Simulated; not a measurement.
Charge is removed step by step from the 6p down level of neutral californium, starting from [Hg] 5f10 6p(up 3, down 3) 7s2. All-electron calculation, non-relativistic Kohn-Sham, TPSS, spin-polarised, spherical densities, point nucleus; open shells are filled with parallel spins first (spin-orbit coupling, left out, can overturn this in heavy ions); meta-GGA in the generalised Kohn-Sham scheme; relativity is left out, which matters for an element this heavy. Program: a radial shooting solver on a logarithmic mesh with Libxc functionals. At the starting occupation the eigenvalue is -22.076 eV. Estimate the energy to remove one whole electron from this level, the eigenvalue at the end, and how far E(n) bends from a straight line.

Answer. Delta-SCF 26.630 eV; final eigenvalue -31.386 eV; the deviation from the straight line is -1.166 eV at 0.5 electron removed, the largest on the grid computed. Slater's transition state (half an electron removed) gives 26.580 eV. Integrating minus the eigenvalue over the occupation (Janak's theorem) gives 26.630 eV. The mean slope of the eigenvalue, de/dn, is 9.31 eV per electron.

Timing: 5 timed runs behind this needed 0.28 to 0.32 s of wall time each (median 0.3 s), on one thread (processor not recorded).
